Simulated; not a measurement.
All-electron atom: Lr39+ in [Kr] 4d10 4f14 5s2 5p2.

All-electron calculation, scalar-relativistic Kohn-Sham, BLYP, spin-polarised, spherical densities, finite nucleus; open shells are filled with parallel spins first (spin-orbit coupling, left out, can overturn this in heavy ions); Fermi nuclear charge, rms radius 5.95 fm (estimated from 0.836 A^(1/3) + 0.57 fm). Program: a radial shooting solver on a logarithmic mesh with Libxc functionals.

Energy parts (eV):
| part | energy |
|---|---|
| total | -999429.80 |
| kinetic | 1247122.38 |
| electron-nucleus | -2504540.06 |
| Hartree | 272352.94 |
| exchange-correlation | -14365.06 |

Orbitals (lengths in bohr, moments of r in powers of bohr; r(90%) holds 90 % of the orbital's charge):
[
 {"orbital": "1s up", "occ.": "1", "eigenvalue (eV)": "-155131.8", "r(90%)": "0.0215", "<r>": "0.01143", "<r^2>": "0.0001868", "<r^4>": "1.044e-07"},
 {"orbital": "1s down", "occ.": "1", "eigenvalue (eV)": "-155130.8", "r(90%)": "0.0215", "<r>": "0.01143", "<r^2>": "0.0001868", "<r^4>": "1.044e-07"},
 {"orbital": "2s up", "occ.": "1", "eigenvalue (eV)": "-31447.15", "r(90%)": "0.0753", "<r>": "0.04789", "<r^2>": "0.002746", "<r^4>": "0.00001342"},
 {"orbital": "2s down", "occ.": "1", "eigenvalue (eV)": "-31446.63", "r(90%)": "0.0753", "<r>": "0.04789", "<r^2>": "0.002746", "<r^4>": "0.00001342"},
 {"orbital": "2p up", "occ.": "3", "eigenvalue (eV)": "-25194.02", "r(90%)": "0.0760", "<r>": "0.04631", "<r^2>": "0.002638", "<r^4>": "0.00001400"},
 {"orbital": "2p down", "occ.": "3", "eigenvalue (eV)": "-25193.27", "r(90%)": "0.0760", "<r>": "0.04631", "<r^2>": "0.002638", "<r^4>": "0.00001400"},
 {"orbital": "3s up", "occ.": "1", "eigenvalue (eV)": "-9191.115", "r(90%)": "0.182", "<r>": "0.1239", "<r^2>": "0.01762", "<r^4>": "0.0004697"},
 {"orbital": "3s down", "occ.": "1", "eigenvalue (eV)": "-9190.504", "r(90%)": "0.182", "<r>": "0.1239", "<r^2>": "0.01762", "<r^4>": "0.0004697"},
 {"orbital": "3p up", "occ.": "3", "eigenvalue (eV)": "-7495.345", "r(90%)": "0.196", "<r>": "0.1308", "<r^2>": "0.01990", "<r^4>": "0.0006189"},
 {"orbital": "3p down", "occ.": "3", "eigenvalue (eV)": "-7494.697", "r(90%)": "0.196", "<r>": "0.1308", "<r^2>": "0.01990", "<r^4>": "0.0006189"},
 {"orbital": "3d up", "occ.": "5", "eigenvalue (eV)": "-6280.913", "r(90%)": "0.185", "<r>": "0.1198", "<r^2>": "0.01674", "<r^4>": "0.0004852"},
 {"orbital": "3d down", "occ.": "5", "eigenvalue (eV)": "-6280.285", "r(90%)": "0.185", "<r>": "0.1198", "<r^2>": "0.01674", "<r^4>": "0.0004851"},
 {"orbital": "4s up", "occ.": "1", "eigenvalue (eV)": "-3409.909", "r(90%)": "0.376", "<r>": "0.2634", "<r^2>": "0.07823", "<r^4>": "0.008679"},
 {"orbital": "4s down", "occ.": "1", "eigenvalue (eV)": "-3408.855", "r(90%)": "0.376", "<r>": "0.2633", "<r^2>": "0.07821", "<r^4>": "0.008670"},
 {"orbital": "4p up", "occ.": "3", "eigenvalue (eV)": "-2850.900", "r(90%)": "0.414", "<r>": "0.2876", "<r^2>": "0.09380", "<r^4>": "0.01264"},
 {"orbital": "4p down", "occ.": "3", "eigenvalue (eV)": "-2849.743", "r(90%)": "0.413", "<r>": "0.2875", "<r^2>": "0.09371", "<r^4>": "0.01260"},
 {"orbital": "4d up", "occ.": "5", "eigenvalue (eV)": "-2383.431", "r(90%)": "0.433", "<r>": "0.2947", "<r^2>": "0.09957", "<r^4>": "0.01484"},
 {"orbital": "4d down", "occ.": "5", "eigenvalue (eV)": "-2382.128", "r(90%)": "0.432", "<r>": "0.2945", "<r^2>": "0.09940", "<r^4>": "0.01478"},
 {"orbital": "4f up", "occ.": "7", "eigenvalue (eV)": "-1927.063", "r(90%)": "0.424", "<r>": "0.2794", "<r^2>": "0.08969", "<r^4>": "0.01327"},
 {"orbital": "4f down", "occ.": "7", "eigenvalue (eV)": "-1925.785", "r(90%)": "0.423", "<r>": "0.2791", "<r^2>": "0.08946", "<r^4>": "0.01318"},
 {"orbital": "5s up", "occ.": "1", "eigenvalue (eV)": "-1674.705", "r(90%)": "0.691", "<r>": "0.4964", "<r^2>": "0.2746", "<r^4>": "0.1018"},
 {"orbital": "5s down", "occ.": "1", "eigenvalue (eV)": "-1668.615", "r(90%)": "0.691", "<r>": "0.4958", "<r^2>": "0.2740", "<r^4>": "0.1015"},
 {"orbital": "5p up", "occ.": "2", "eigenvalue (eV)": "-1463.799", "r(90%)": "0.758", "<r>": "0.5428", "<r^2>": "0.3292", "<r^4>": "0.1467"},
 {"orbital": "5p down", "occ.": "0", "eigenvalue (eV)": "-1457.157", "r(90%)": "0.758", "<r>": "0.5428", "<r^2>": "0.3294", "<r^4>": "0.1472"}
]

The highest occupied level is 5p up at -1463.8 eV. The electron density at the nucleus is 1.783e+07 e/bohr^3 (large components only). Spin moment in Bohr magnetons: 2.

Time and hardware: the calculation behind this needed 0.24 s of wall time on one thread (processor not recorded).
